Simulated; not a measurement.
Consider the formal exchange of groups at the Si–Ga bond: `N[SiH2][GaH2]` + `COC(C)C` → `CO[SiH2]N` + `C[CH](C)[GaH2]`.

Isolated molecules relaxed with PBE0-D4/def2-TZVP; ΔE leaves out vibrations. CCSD(T)/CBS is the MP2 limit (def2-TZVPP, def2-QZVPP) plus CCSD(T) − MP2 in def2-TZVPP, frozen cores. This one scheme is used for every species. Functionals use def2-TZVPP. For Ga outer-core shells are correlated without core-valence functions, which leaves a few kJ/mol of doubt a bond. Scalar relativity is left out up to krypton. One conformer a species, not always the lowest.

CCSD(T)/CBS gives -1.40 eV.

(1) Another level gave -1.15 eV. Which?
A. PBE0/def2-TZVPP
B. MP2/def2-TZVPP
C. PBE-D4/def2-TZVPP
D. B2PLYP/def2-TZVPP

Largest T1 diagnostic among the species: 0.012.

Answers

(1) C. PBE-D4 -1.15, MP2/def2-TZVPP -1.49, B2PLYP -1.36, PBE0 -1.19 eV.

From PBE to PBE0 (25 % exact exchange), in def2-TZVPP and without D4, ΔE moves by −0.06 eV.

CCSD(T)/CBS has its own doubt, a few kJ/mol and more with outer-core shells, so smaller differences from it don't rank the levels.

Wall-clock times of runs on species here (9 to 15 atoms): PBE-D4/def2-TZVPP single point (4 runs), 2.5 to 3.1 s each; PBE0-D4/def2-TZVP vibrational analysis (3 runs), 1.8 to 3.2 min each. They ran on 2 to 4 threads of AMD EPYC 7R13 or Arm Neoverse V2. The hosts were shared, so the times are rough. The program was a development build.
